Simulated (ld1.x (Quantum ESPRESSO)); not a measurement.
## PBE RRKJ dataset for radium (Ra), fully relativistic all-electron reference.

| Item | Value |
| --- | --- |
| Element | Ra |
| Generator | ld1.x (Quantum ESPRESSO) 7.5 |
| Type | norm-conserving RRKJ (Kleinman–Bylander form) |
| Functional | PBE |
| Relativity | fully relativistic |
| Frozen core | [Xe] 4f14 5d10 |
| Valence charge | 10 |
| Reference configuration | 6s2 6p6 6d0 7s2 7p0 |
| Partial waves | 6s (bound): rc 2.70 bohr; 6p (bound): rc 2.50 bohr; 6d (bound, empty): rc 4.20 bohr |
| Local potential | all-electron potential smoothed inside 2.40 bohr (lloc = -1) |
| Core correction | none |
| rho0 | 0.001 |

Open shells are filled in proportion to 2j + 1 (rel_dist='average').

Occupied shells without a wave of their own: 7s. They enter only through the test configuration that unscreens the potential.

Poles of the logarithmic derivatives, all-electron (AE) and pseudo (PS). s: poles at 0.4, 3.5 (AE) and 0.4, 3.3, 5.0 (PS) Ry. p1/2: poles at -1.5, 1.0, 4.2 (AE) and -1.5, 0.9, 3.9 (PS) Ry. p3/2: poles at -1.1, 1.3, 4.7 (AE) and -1.1, 1.3, 4.2 (PS) Ry. d3/2: poles at 0.2, 2.5 (AE) and 0.2, 2.4, 4.9 (PS) Ry. d5/2: poles at 0.2, 2.6 (AE) and 0.2, 2.4, 4.8 (PS) Ry. Test radius 4.56 bohr.

* Cutoffs needed: 21 Ry and 25 Ry (the cutoffs (Ry, on a coarse ladder) from which the occupation-weighted sum of valence levels, in a spherical-Bessel basis at the reference potential, stays within 10 and 1 mRy of its value at 400 Ry)
* Ghost test: no extra level below or beside the all-electron valence levels (s, p1/2, p3/2, d3/2, d5/2, f tested) (spherical-Bessel basis up to 400 Ry, 20 bohr box)
* Largest excitation error: -49 meV (all-electron minus pseudo) for 6s2 6p6 6d0 7s0 7p0, out of 7 test configurations

Time and hardware: the calculation behind this took 2.3 s of wall time on one thread (processor not recorded).
